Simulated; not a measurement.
The same path of ClF5Mo + H2 (9 atoms, charge 0, multiplicity 1) was run twice with different band settings. Lost on the way: H8–H9. Made: Mo1–H8, F2–H9.

Method: RKS BLYP-D4/def2-SVP.

Relaxed end points:

```xyz
9
Properties=species:S:1:pos:R:3
Mo 0.137 -0.295 -0.263
F -0.054 -0.194 1.583
F 1.979 -0.128 -0.038
F 0.027 1.553 -0.386
Cl -2.140 -0.497 -0.533
F 0.327 -2.138 -0.138
F 0.409 -0.400 -2.096
H -2.008 2.386 2.025
H -1.626 1.830 2.391
```

```xyz
9
Properties=species:S:1:pos:R:3
Mo -0.300 -0.015 -0.177
F -0.032 0.595 2.235
F 1.535 -0.106 0.234
F -0.156 1.856 0.031
Cl -2.253 -0.783 -1.264
F -0.386 -1.622 0.732
F 0.185 0.263 -1.950
H -1.697 0.419 0.643
H 0.154 1.509 2.059
```

Common settings: movable images 9; climbing image yes; optimiser quadratic models (default); start path through a guess of the saddle point; force threshold 0.03 eV/Å; iteration limit 60; end points relaxed.

| run | spring |
| --- | --- |
| 1 | 5.0 eV/Å² |
| 2 | 50.0 eV/Å² |

(1) What does each run give, and how far can it be trusted?

## Answers

(1) Run 1: converged after 20 iterations, highest image 1.637 eV above the first end. A vibrational analysis at the climbing image gives one clearly imaginary mode, 653i cm⁻¹: a first-order saddle point.
Run 2: converged after 17 iterations, highest image 1.636 eV above the first end. Another band between the same ends (9 images) ends at a top of the same energy, where a vibrational analysis finds 1 clearly imaginary mode.
The orbitals stay closed-shell, which can raise the energy where a bond breaks towards radicals; this wasn't checked here.

Wall-clock times: BLYP-D4/def2-SVP relaxation (2 runs, 9 atoms), 13 to 17 s each; BLYP-D4/def2-SVP vibrational analysis, 26 s; BLYP-D4/def2-SVP path search (2 runs, 9 atoms), 2 to 2.3 min each. They ran on 4 threads of AMD EPYC 9R45 (Zen 5). Launch command: `dft run input.yaml --threads 4 --pin off --max-ram 5120MiB --backend cpu --events-out ev --progress --plain --runs-dir out`. This isn't a like-for-like benchmark. The hosts were shared, and the program was a development build.
